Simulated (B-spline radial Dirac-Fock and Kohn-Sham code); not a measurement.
**At¹⁰⁺: scattering cross sections and density moments**

System: At¹⁰⁺, [Xe] 4f14 5d7.

Method: Dirac-Fock orbitals of the configuration average with a finite nucleus. Computed with a B-spline atomic structure program.

| Item | Value |
| --- | --- |
| Sum of ⟨r⟩ | 30.22 bohr |
| Sum of ⟨r²⟩ | 21.35 bohr² |
| Sum of ⟨1/r⟩ | 679.55 per bohr |
| Langevin diamagnetic susceptibility | -16.9 × 10⁻⁶ cm³/mol |
| Lamb shielding (α²/3)Σ⟨1/r⟩ | 12060 ppm |

Coherent scattering is the Thomson cross section weighted by f₀², without anomalous dispersion; incoherent scattering is Klein-Nishina weighted by S. The Lamb formula is the non-relativistic shielding expression. Electron correlation is left out.

```
hν (keV)  coherent (b)  incoherent (b)  incoherent per electron (b)
       2          3550           1.098                       0.0146
  8.0478          2135           8.578                        0.114
      10          1797           10.78                        0.144
 17.4793          1020           17.08                        0.228
      20         865.5           18.65                        0.249
      30         511.0           23.36                        0.311
      50         245.3           28.10                        0.375
     500         4.350           21.05                        0.281
```

Incoherent scattering overtakes coherent scattering between 50 and 500 keV.
